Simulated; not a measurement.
Ti4C4, relaxed as a triplet with UKS PBE0-D4/def2-SVP, starting from the PBE0-D4/def2-SVP geometry of the neutral singlet. Force threshold 0.03 eV/Å.

The charge 0 triplet is spin-contaminated (final ⟨S²⟩ up to 2.20, 2.00 for a pure state). The relaxation made no stability test and no search for a lower SCF solution. The structure comes from a short search, and lower isomers may exist.

Start:

```tsv
atom	x (Å)	y (Å)	z (Å)
Ti1	-0.4739	-1.1307	-1.9993
Ti2	1.1630	-0.6514	-0.0800
Ti3	-1.2566	-0.4289	1.0266
Ti4	0.3394	1.7157	0.0875
C5	0.3984	-0.8783	1.8014
C6	0.5049	0.4946	1.5446
C7	-0.9015	0.2976	-0.7501
C8	0.2264	0.5813	-1.6307
```

```tsv
step	energy (eV)	largest force component (eV/Å)	SCF passes
1	-96559.9640	1.206	110
2	-96560.1183	0.800	67
3	-96560.2160	0.578	68
4	-96560.2344	0.751	65
5	-96560.2617	0.189	56
6	-96560.2634	0.031	57
7 (rejected)	-96560.2633	0.077	57
8	-96560.2638	0.014	48
```

Force components are those of the run's own axes.

End:

```xyz
8

Ti   -0.6597   -1.2225   -1.8636
Ti    1.1899   -0.5627   -0.1232
Ti   -1.2420   -0.4868    0.9304
Ti    0.2769    1.7760    0.1331
C     0.4040   -0.9012    1.7668
C     0.4831    0.4733    1.5492
C    -0.8283    0.3643   -0.8003
C     0.3761    0.5597   -1.5923
```

By distances, no bond broke or formed. The bond that changes most is Ti1–Ti3, from 3.20 to 2.95 Å (atoms count from 1).

No frequencies were taken in this run, so the end may be a saddle point.

Run time 2.9 min (4 threads of Arm Neoverse V1 on a shared host), peak host memory 1.1 GiB.
